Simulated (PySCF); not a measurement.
One of the candidates below gave these computed data.

All candidates are C6H12BNO.

| technique | computed result |
| --- | --- |
| 13C NMR | chemical shifts (computed TMS as zero) by class: 170.6 (1 C), 142.3 (1 C), 118.7 (1 C), 113.1 (1 C), 32.4 (1 C), 6.7 (1 C) ppm [GIAO PBE/pcSseg-1] |
| UV, first state | lowest singlet excitation: 5.89 eV (210 nm, f = 0.143) [TDDFT wB97X-D/def2-SVPD] |
| Rotational structure | rotational constants A, B, C: 2.474, 1.158, 0.997 GHz [PBE0-D3(BJ)/def2-SVP] |
| NMR, other nuclei | isotropic shieldings of nuclei other than C and H, by class: 110 (1 B), 196 (1 N), 22 (1 O) ppm [GIAO PBE/pcSseg-1] |
| 1H NMR | chemical shifts (computed TMS as zero) by class: 7.30 (1 H), 6.45 (1 H), 6.27 (1 H), 3.30 (1 H), 2.79 (1 H), 2.30 (3 H), 2.27 (1 H), 0.02 (3 H) ppm [GIAO PBE/pcSseg-1] |
| Triplet | lowest triplet excitation (Tamm–Dancoff): 3.99 eV [TDA wB97X-D/def2-SVPD] |
| Valence photoelectron | vertical ionisation energy: 7.79 eV [ΔSCF wB97X-D/def2-SVPD] |
| XPS | B1s 193.9, C1s 289.0, C1s 289.4, C1s 289.8, C1s 290.1, C1s 290.8, C1s 292.4, N1s 407.3, O1s 539.0 eV [ΔSCF SCAN, pcX-2 on the ionised atom, pcseg-1 elsewhere, spin-free X2C] |
| Polarisability | 98.5 au [wB97X-D/def2-SVPD] |
| Dipole | 4.58 D [wB97X-D/def2-SVPD] |

Gas-phase values; electronic properties from PySCF, density fitting. Levels stand in brackets. Isolated species at its PBE0-D3(BJ)/def2-SVP geometry (one conformer only). Each NMR value is the plain mean over a class of atoms that symmetry, rotation or inversion makes alike.

**Question.** Which candidate is it?
A. `CC#CC[C@@H](C)OBN`
B. `[BH3-][O+]1C[C@@H](C)C[C@@H]1C#N`
C. `C[NH2+][B@H-](C)c1ccco1`
D. `[BH3-][O+]1C[C@@H](C)C[C@H]1C#N`
E. `C/C=C/N(C=O)B(C)C`

**Answer.** C. It is `C[NH2+][B@H-](C)c1ccco1`. Numbering: `[CH3:1][NH2+:2][B@H-:3]([CH3:4])[c:5]1[cH:6][cH:7][cH:8][o:9]1`. 6 carbons fall into 6 classes; from least to most shielded: substituted aromatic carbon [C5] (170.6 ppm), aromatic CH next to a ring oxygen [C8] (142.3 ppm), aromatic CH carbon [C6] (118.7 ppm), aromatic CH carbon [C7] (113.1 ppm), N-methyl carbon [C1] (32.4 ppm), chain sp3 carbon bound to boron [C4] (6.7 ppm). Hydrogen classes from least to most shielded: 1 H on an aromatic CH next to a ring oxygen, C8 (7.30 ppm), 1 H on an aromatic CH carbon, C6 (6.45 ppm), 1 H on an aromatic CH carbon, C7 (6.27 ppm), 1 H on a nitrogen bonded to B, C and 2 H, N2 (3.30 ppm), 1 H on a four-coordinate boron, B3 (2.79 ppm), 3 H on an N-methyl carbon, C1 (2.30 ppm), 1 H on a nitrogen bonded to B, C and 2 H, N2 (2.27 ppm), 3 H on an sp3 carbon bound to boron, C4 (0.02 ppm, a mean of values up to 0.5 ppm apart in this geometry). The other shieldings belong to: 110 ppm, four-coordinate boron [B3]; 196 ppm, nitrogen bonded to B, C and 2 H [N2]; 22 ppm, furan-type oxygen [O9]. The core levels belong to: B1s 193.9 eV, four-coordinate boron [B3]; C1s 289.0 eV, sp3 carbon bound to boron [C4]; C1s 289.4 eV, aromatic CH carbon [C6]; C1s 289.8 eV, aromatic CH carbon [C7]; C1s 290.1 eV, substituted aromatic carbon [C5]; C1s 290.8 eV, aromatic CH next to a ring oxygen [C8]; C1s 292.4 eV, N-methyl carbon [C1]; N1s 407.3 eV, nitrogen bonded to B, C and 2 H [N2]; O1s 539.0 eV, furan-type oxygen [O9]. The first electron is taken from the HOMO, whose largest Löwdin shares are 0.25 on the aromatic CH next to a ring oxygen, 0.24 on the substituted aromatic carbon, 0.17 on an aromatic CH carbon and 0.13 on an aromatic CH carbon. The optimised geometry has point group C1 and is an asymmetric top.

The others, at the same levels:
- `[BH3-][O+]1C[C@@H](C)C[C@H]1C#N` fails: its computed 13C shifts are 120.0 (1 C), 88.8 (1 C), 77.0 (1 C), 42.0 (1 C), 40.1 (1 C), 20.3 (1 C) ppm, core binding energies are B1s 194.6, C1s 291.4, C1s 291.9, C1s 292.0, C1s 292.7, C1s 293.1, C1s 294.2, N1s 405.6, O1s 540.5 eV and 1H shifts are 4.44 (1 H), 4.02 (1 H), 3.81 (1 H), 3.31 (3 H), 2.40 (1 H), 2.32 (1 H), 1.87 (1 H), 1.39 (3 H) ppm.
- `CC#CC[C@@H](C)OBN` fails: its computed 13C shifts are 84.0 (1 C), 81.8 (1 C), 72.1 (1 C), 32.5 (1 C), 25.5 (1 C), 5.1 (1 C) ppm, core binding energies are B1s 196.0, C1s 289.9, C1s 290.0, C1s 290.6, C1s 291.2, C1s 291.5, C1s 292.1, N1s 404.7, O1s 537.8 eV and 1H shifts are 4.32 (1 H), 4.06 (1 H), 2.93 (2 H), 2.26 (1 H), 2.19 (1 H), 1.82 (3 H), 1.13 (3 H) ppm.
- `C/C=C/N(C=O)B(C)C` fails: it has 5 carbon classes against 6; its computed 13C shifts are 164.8 (1 C), 138.2 (1 C), 125.4 (1 C), 19.2 (1 C), 11.5 (2 C) ppm, 1H shifts are 8.45 (1 H), 6.25 (1 H), 5.32 (1 H), 1.86 (3 H), 0.91 (6 H) ppm and lowest singlet excitation is 5.03 eV (247 nm, f = 0.002) (against 5.89 eV).
- `[BH3-][O+]1C[C@@H](C)C[C@@H]1C#N` fails: its computed 13C shifts are 118.6 (1 C), 87.6 (1 C), 79.1 (1 C), 43.0 (1 C), 39.1 (1 C), 15.4 (1 C) ppm, core binding energies are B1s 194.6, C1s 291.6, C1s 291.9, C1s 292.0, C1s 292.7, C1s 293.1, C1s 294.2, N1s 405.6, O1s 540.5 eV and 1H shifts are 4.55 (1 H), 4.29 (1 H), 3.31 (3 H), 3.24 (1 H), 2.61 (1 H), 1.95 (1 H), 1.84 (1 H), 1.08 (3 H) ppm.

Each candidate is one conformer, not necessarily the lowest. The conformers computed, where there is a choice (atom-mapped SMILES and torsion angles):
- `[CH3:1][NH2+:2][B@H-:3]([CH3:4])[c:5]1[cH:6][cH:7][cH:8][o:9]1`: C1–N2–B3–C4 -170°, N2–B3–C5–C6 -130°
- `[CH3:1][C:2]#[C:3][CH2:4][C@@H:5]([CH3:6])[O:7][BH:8][NH2:9]`: C3–C4–C5–C6 175°, C4–C5–O7–B8 100°, C5–O7–B8–N9 -7°, H–N9–B8–O7 -13°, H–N9–B8–O7 180°
- `[CH3:1]/[CH:2]=[CH:3]/[N:4]([CH:5]=[O:6])[B:7]([CH3:8])[CH3:9]`: C2–C3–N4–C5 44°, C3–N4–C5–O6 -170°, C3–N4–B7–C8 -175°

The conformers of `[BH3-][O+]1C[C@@H](C)C[C@H]1C#N` and `[BH3-][O+]1C[C@@H](C)C[C@@H]1C#N` aren't listed.

Timing: 12 timed runs behind this (inputs of 21 atoms) took 61 s to 7.4 min of wall time each (median 3.5 min), on one thread of Arm Neoverse N1 or Arm Neoverse V1. Of these: PBE/pcSseg-1 NMR shielding (5 runs), 61 s to 1.7 min each; PBE0-D3(BJ)/def2-SVP geometry optimisation, 3.6 min; TDDFT wB97X-D/def2-SVPD (2 runs), 3.3 to 6.9 min each. The times give a sense of scale, and aren't a controlled comparison. The hosts were shared, so the times are rough.
